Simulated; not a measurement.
Relaxation of a periodic cell of 15 atoms, Zr4H2S9 (surface 1T-ZrS2 monolayer, adsorbate H2S), to a largest force component of 0.03 eV/Å in at most 60 steps.

The calculation used DFT r2SCAN-D3(BJ), scalar-relativistic, plane waves, PAW. Settings: cutoff 500 eV, k mesh 2x2x1, gaussian smearing 0.05 eV, no spin polarisation.

```xyz
15
Lattice="7.3600 0.0000 0.0000 -3.6800 6.3739 0.0000 0.0000 0.0000 14.9000" Properties=species:S:1:pos:R:3
Zr 0.000 0.000 2.450
S 1.840 1.062 3.900
S 0.000 2.125 1.000
Zr -1.840 3.187 2.450
S 0.000 4.249 3.900
S -1.840 5.312 1.000
Zr 3.680 0.000 2.450
S 5.520 1.062 3.900
S 3.680 2.125 1.000
Zr 1.840 3.187 2.450
S 3.680 4.249 3.900
S 1.840 5.312 1.000
S 3.654 4.302 6.050
H 4.824 4.918 6.250
H 2.951 5.423 6.250
```

Task: Where does it end, and by what steps?

Result: The run converged. The force dipped under the threshold on the way, but the program's further checks kept it going. Limits of this set-up: slab without dipole correction. After 18 steps the energy has fallen by 1.931 eV; S13 moved furthest, 1.78 Å. Parted: S11–S13.

```
step  energy less start (eV)  largest force component (eV/Å)  accepted
   0                  0.0000                           4.111       yes
   1                 -0.7285                           3.041       yes
   2                 -1.4046                           1.241       yes
   3                 -1.6384                           1.060       yes
   4                 -1.7768                           0.763       yes
   5                 -1.8563                           0.482       yes
   6                 -1.8923                           0.132       yes
   7                 -1.9035                           0.133       yes
   8                 -1.9068                           0.120       yes
   9                 -1.9139                           0.090       yes
  10                 -1.9177                           0.319       yes
  11                 -1.9216                           0.328       yes
  12                 -1.9286                           0.123       yes
  13                 -1.9305                           0.010       yes
  14                 -1.9305                           0.010       yes
  15                 -1.9311                           0.017       yes
  16                 -1.9312                           0.045       yes
  17                 -1.9313                           0.017       yes
  18                 -1.9313                           0.017       yes
```

```xyz
15
Lattice="7.3600 0.0000 0.0000 -3.6800 6.3739 0.0000 0.0000 0.0000 14.9000" Properties=species:S:1:pos:R:3
Zr -0.024 -0.278 2.314
S 1.812 0.782 3.774
S -0.023 1.852 0.898
Zr -1.866 2.913 2.342
S -0.024 3.973 3.782
S -1.857 5.032 0.895
Zr 3.657 -0.277 2.337
S 5.501 0.782 3.775
S 3.657 1.844 0.904
Zr 1.819 2.913 2.345
S 3.657 3.978 3.767
S 1.811 5.032 0.896
S 3.805 5.679 7.173
H 4.891 5.946 6.431
H 3.012 6.343 6.317
```

Whether the end is a true minimum wasn't checked by a vibrational analysis.

Run time: 18 min on 2 threads of Arm Neoverse N1, with other jobs on the host, peak memory 2.7 GiB.
